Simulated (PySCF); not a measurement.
Compound: CH12AlB9 (charge -2).
Geometry (PBE0-D3(BJ)/def2-SVP, Å), atoms numbered from 1 in this order:
```xyz
23
CH12AlB9 angstrom
B      0.2188   -0.0905   -1.3123
B     -0.2280    0.2144    1.2928
B      1.3065    0.1346    0.2059
B      1.1115   -1.4776   -0.5811
B     -0.7070   -1.5793   -0.8795
B      0.8024   -1.2661    1.2272
Al    -0.0596    1.6612   -0.2073
B     -1.0163   -1.3673    0.9266
B      0.0864   -2.5150    0.3086
B     -1.3148   -0.0109   -0.2261
H      0.4050    0.0983   -2.5096
H     -0.4398    0.6765    2.4087
H      2.4593    0.5245    0.3570
H      2.0657   -1.9349   -1.1946
H     -1.3578   -2.1234   -1.7600
H      1.4843   -1.5308    2.2067
C     -0.1501    3.6423   -0.4459
H      0.8438    4.1103   -0.3388
H     -0.8163    4.1046    0.3029
H     -0.5365    3.9108   -1.4444
H     -1.9418   -1.7210    1.6430
H      0.1318   -3.7228    0.4554
H     -2.4901    0.2520   -0.4570
```

Jobs on this species (23 atoms, 78 electrons) with PySCF (density fitting). Hardware of each: one thread of an Arm Neoverse V1, on a shared host. Other jobs ran on the host; a repeat could differ by tens of per cent or more. Peak memory is the resident size of the whole Python process, interpreter and libraries included.

```csv
level and settings,work,basis functions,SCF cycles,wall time,peak memory
"PBE0-D3(BJ)/def2-SVP, grid level 1",geometry optimisation from a GFN2-xTB start shaken at random,218,?,?,?
B3LYP/pcSseg-1 (pcSseg-2 on Al),"shieldings, ring-centre shieldings",273,16,75 s,1.4 GiB
PBE/pcSseg-1 (pcSseg-2 on Al),"shieldings, ring-centre shieldings",273,17,1.9 min,1.2 GiB
PBE0/pcSseg-1 (pcSseg-2 on Al),"shieldings, ring-centre shieldings, charges and field gradients, density and orbital grids written",273,15,1.7 min,1.4 GiB
```

Question: Fill in the missing figures.

Answer: 
- PBE0-D3(BJ)/def2-SVP, grid level 1; geometry optimisation from a GFN2-xTB start shaken at random: 5.7 min, 1.1 GiB, 72 SCF cycles

Question: What do all jobs in the table cost together?

Answer: About 11 min; the longest takes about 54 % of that, and about 4.6 times as long as the shortest.
